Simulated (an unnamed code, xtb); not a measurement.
PBE against PBE0 for SbF3, multiplicity 1. Each level is taken at its own relaxed geometries (xtb for GFN2-xTB; the unnamed code for the rest; where no basis is named, def2-TZVP with def2 ECPs; correlated levels with the program's default frozen cores; DFT functionals carry a dispersion term only where D3 is named).

The structure compared is the lowest at PBE0 among those that both levels reach and that pass the checks made (modes over 15 cm⁻¹, clear bonding, no singlet with degenerate open orbitals and, where defined, T1 under 0.022 for singlets or 0.03 for open shells and <S²> within 0.1 of the pure value). Its geometry at PBE0:

```xyz
4

Sb     0.0078    -0.0017     0.7460
F     -1.2796    -0.9682    -0.2377
F     -0.2030     1.5910    -0.2428
F      1.4748    -0.6211    -0.2655
```
Charge 0, spin multiplicity 1.

```tsv
quantity	GFN2-xTB	PBE	PBE0	MP2
mean F–Sb bond (Å)	1.950	___	1.887	1.883
highest mode (cm⁻¹)	420	___	668	678
harmonic zero-point energy (kcal/mol)	2.41	___	3.71	3.79
```

Q: Estimate the withheld PBE values from the levels shown.

A: 
- mean F–Sb bond (Å), PBE: 1.918
- highest mode (cm⁻¹), PBE: 621
- harmonic zero-point energy (kcal/mol), PBE: 3.45

PBE − PBE0: mean F–Sb bond (Å) +0.031; highest mode (cm⁻¹) -46; harmonic zero-point energy (kcal/mol) -0.26.

The ab initio and DFT runs are restricted. MP2 started from a stationary point reached with PBE0/def2-TZVP with def2 ECPs. Only some starts were tried; other isomers or loose complexes may lie lower. Modes are matched by rank, not by symmetry. 

PBE0 is itself an approximate functional, so these are differences between two approximations. Differences are taken before rounding.
Bonds are judged by distance (1.2 times the sum of covalent radii, 1.32 for bridging hydrogen, 1.5 where pieces are held stiffly; atoms across a flat four-ring of two O, N, S or halogen bridges, and doubly bridged s-block atoms, are not joined).
